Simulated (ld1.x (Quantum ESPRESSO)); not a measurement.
PBEsol TM dataset for Cm (Z = 96), scalar-relativistic all-electron reference.

```
Element                 : curium
Generator               : ld1.x (Quantum ESPRESSO) 7.5
Type                    : norm-conserving Troullier–Martins (Kleinman–Bylander form)
Functional              : PBEsol
Relativity              : scalar-relativistic
Frozen core             : [Xe] 4f14 5d10 6s2
Valence charge          : 16
Reference configuration : 5f6.5 6p6 6d1.5 7s2 7p0
Partial waves           : 7s (bound): rc 3.20 bohr; 6p (bound): rc 2.20 bohr; 5f (bound): rc 1.45 bohr; 6d (bound): rc 2.80 bohr
Local potential         : the d channel
Core correction         : a·sin(br)/r model core inside 0.70 bohr
```

Poles of the logarithmic derivatives, all-electron (AE) and pseudo (PS). s: poles at 0.9 (AE) and -0.9, 0.9, 4.7 (PS) Ry. p: poles at -2.0, 2.2 (AE) and -2.0, 2.0 (PS) Ry. d: poles at 0.3, 4.2 (AE) and 0.3, 4.0 (PS) Ry. f: poles at -0.6, 2.6 (AE) and -0.6, 2.8 (PS) Ry. Test radius 3.51 bohr.

- Cutoffs needed: 140 Ry and 160 Ry (the cutoffs (Ry, on a coarse ladder) from which the occupation-weighted sum of valence levels, in a spherical-Bessel basis at the reference potential, stays within 10 and 1 mRy of its value at 400 Ry)
- Ghost test: ghost state, extra bound levels that the all-electron valence spectrum of the same l lacks: s at -12.2 eV; a true bound ghost makes a file unfit for plane-wave use (spherical-Bessel basis up to 400 Ry, 20 bohr box)
- Largest excitation error: -234 meV (all-electron minus pseudo) for 5f7 6p6 6d0 7s0 7p0, out of 7 test configurations

Time and hardware: the calculation behind this took 2.8 s of wall time on one thread (processor not recorded).
